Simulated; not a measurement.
Reactions of CH3CdClS (`C[S][Cd][Cl]`).

Gas-phase electronic energies from the program, PBE0-D4/def2-TZVP geometries. CCSD(T)/CBS adds triple-zeta CCSD(T) − MP2 to the extrapolated MP2 energy (def2 sets, frozen cores). This one scheme is used for every species. Functionals use def2-TZVPP. def2 core potentials past Kr. For Br, Cd outer-core shells are correlated without core-valence functions, which leaves a few kJ/mol of doubt a bond. Scalar relativity is left out up to krypton. One conformer a species, not always the lowest.

```csv
reaction,CCSD/CBS(def2) (kcal/mol),ωB97X-V (kcal/mol),r2SCAN-D4 (kcal/mol)
`C[S][Cd][Cl]` + NH₃ → `[NH2][Cd][Cl]` + CH₃SH,21.9,20.8,21.6
`C[S][Cd][Cl]` + `CO[SiH2]F` → `[F][Cd][Cl]` + `CO[SiH2]SC`,32.6,30.0,30.7
`C[S][Cd][Cl]` + `F[C]1(S)[NH][AlH]1` → `CS[C]1(F)[NH][AlH]1` + `[SH][Cd][Cl]`,-5.7,-6.0,-5.2
`C[S][Cd][Cl]` + `N=CBr` → `C/N=C\Br` + `[SH][Cd][Cl]`,-5.3,-5.2,-6.6
```

Problem. Give the CCSD(T)/CBS values in the same order. (Estimate.)

Solution. The program gave: 21.8, 32.1, -5.7, -5.6 kcal/mol.

Largest T1 diagnostic: 0.015, for `[F][Cd][Cl]`.

Wall-clock times of runs on species here: PBE0-D4/def2-TZVP vibrational analysis (11 runs), 7.5 s to 5.2 min each. They ran on 2 to 4 threads of various AMD EPYC, Arm Neoverse and Intel Xeon processors (where recorded), plus one NVIDIA H100 GPU for one of the runs. Some shared hosts and GPUs; development build.
